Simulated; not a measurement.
The gradient vanishes at this geometry of MgF2.

```xyz
3

Mg     0.0000     0.0000     0.0000
F      0.0000     0.0000     1.7643
F      0.0000     0.0000    -1.7643
```
Charge 0, spin multiplicity 1.

Task: Minimum or saddle, according to PBE-D3(BJ)/def2-TZVP, restricted?

Result: Minimum. Vibrational wavenumbers (cm⁻¹): 156, 156, 541, 845. The finite-difference Hessian keeps the D3 coordination weights fixed.
